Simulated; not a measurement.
The same ligand exchange along the group B, Al, Ga, In.

Calculated with an electronic-structure code (gas phase, PBE0-D4/def2-TZVP geometries, no zero-point term in ΔE). CCSD(T)/CBS adds triple-zeta CCSD(T) − MP2 to the extrapolated MP2 energy (def2 sets, frozen cores). This one scheme is used for every species. DFT in def2-TZVPP. def2 core potentials past Kr. For Ga, In outer-core shells are correlated without core-valence functions, which leaves a few kJ/mol of doubt a bond. Scalar relativity is left out up to krypton. Each species was taken in one conformer, which may not be the lowest.

```csv
reaction,CCSD(T)/CBS(def2) (kcal/mol)
`COB(Cl)Cl` + NH₃ → `NB(Cl)Cl` + CH₃OH,3.2
`C[O][Al]([Cl])[Cl]` + NH₃ → `[NH2][Al]([Cl])[Cl]` + CH₃OH,8.9
`C[O][Ga]([Cl])[Cl]` + NH₃ → `[NH2][Ga]([Cl])[Cl]` + CH₃OH,1.7
`C[O][In]([Cl])[Cl]` + NH₃ → `[NH2][In]([Cl])[Cl]` + CH₃OH,?
```

Fill in the missing values. (Estimate.)

The calculation gave: `C[O][In]([Cl])[Cl]` + NH₃ → `[NH2][In]([Cl])[Cl]` + CH₃OH: +1.7 kcal/mol.

Largest T1 diagnostic: 0.015, for `C[O][In]([Cl])[Cl]`.

Wall times of runs on species here: PBE0-D4/def2-TZVP vibrational analysis (10 runs), 7.5 s to 2.7 min each. They ran on 2 to 4 threads of various AMD EPYC, Arm Neoverse and Intel Xeon processors (where recorded). Some shared hosts; development build.
